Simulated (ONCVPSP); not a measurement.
# Pseudopotential generation for polonium (Po): ONCV, PBE, scalar-relativistic.

Input for ONCVPSP 4.0.1:

```
# ATOM AND REFERENCE CONFIGURATION
# atsym  z   nc   nv     iexc    psfile
  Po 84.00   11    4        4      upf
#
#   n    l    f
    1    0    2.00
    2    0    2.00
    2    1    6.00
    3    0    2.00
    3    1    6.00
    3    2   10.00
    4    0    2.00
    4    1    6.00
    4    2   10.00
    5    0    2.00
    5    1    6.00
    4    3   14.00
    5    2   10.00
    6    0    2.00
    6    1    4.00
#
# PSEUDOPOTENTIAL AND OPTIMIZATION
# lmax
    3
#
#   l,   rc,      ep,       ncon, nbas, qcut
    0    1.40    0.00    4    7    5.30
    1    2.20    0.00    4    8    4.00
    2    1.75    0.00    3    8    9.90
    3    0.50    0.00    4    8   40.70
#
# LOCAL POTENTIAL
# lloc, lpopt,  rc(5),   dvloc0
    4    3    0.40    6.00
#
# VANDERBILT-KLEINMAN-BYLANDER PROJECTORs
# l, nproj, debl
    0    2    3.30
    1    2    0.90
    2    1    2.90
    3    2    2.50
#
# MODEL CORE CHARGE
# icmod, fcfact, rcfact
    0    0.00    0.00
#
# LOG DERIVATIVE ANALYSIS
# epsh1, epsh2, depsh
   -8.00    5.00    0.04
#
# OUTPUT GRID
# rlmax, drl
    6.00    0.01
#
# TEST CONFIGURATIONS
# ncnf
    4
# nvcnf
#   n    l    f
    4
    4    3   14.00
    5    2   10.00
    6    0    2.00
    6    1    3.00
#
    4
    4    3   14.00
    5    2   10.00
    6    0    2.00
    6    1    2.00
#
    4
    4    3   14.00
    5    2   10.00
    6    0    2.00
    6    1    1.00
#
    4
    4    3   14.00
    5    2   10.00
    6    0    2.00
    6    1    3.50
#
```

Command:

```bash
oncvpsp.x < Po.dat > Po.out
```

The program printed (shortened: citation, most of the input echo, consistency checks and plot data are left out):

```
ONCVPSP  (Optimized Norm-Conservinng Vanderbilt PSeudopotential)
scalar-relativistic version 4.0.1

#   n    l    f        energy (Ha)
    1    0    2.00    -3.4283652E+03
    2    0    2.00    -6.1874724E+02
    2    1    6.00    -5.2761649E+02
    3    0    2.00    -1.5017038E+02
    3    1    6.00    -1.2423573E+02
    3    2   10.00    -9.8640120E+01
    4    0    2.00    -3.4926091E+01
    4    1    6.00    -2.6433518E+01
    4    2   10.00    -1.6865319E+01
    5    0    2.00    -6.3175268E+00
    5    1    6.00    -3.9023360E+00
    4    3   14.00    -6.3624023E+00
    5    2   10.00    -1.2211469E+00
    6    0    2.00    -6.2152201E-01
    6    1    4.00    -2.0660707E-01

Reference configufation results
  iterations    23
  all-electron total energy (Ha)   -2.21927148D+04

Begin loop to  construct optimized pseudo wave functions
and semi-local pseudopoentials for all angular momenta

   Wellstate for l =  0  n =  8
     eigenvalue =   2.6785
     asymptotic potential =   3.1785
     half-point radius =  3.3782

Calculating optimized projector #   1

 for l=   0

    Fraction of norm inside rc  0.143516
    Optimizing pswf for qcut=   5.31 a_B^-1,  ecut=  14.10 Ha

optimize: ERROR ps0norm > uunorm, code will stop
```

The run stopped because the continuity conditions at rc already need more norm inside rc than the all-electron wave has, so norm conservation cannot be met.

The run took about 0.4 s on one core of a shared server CPU.
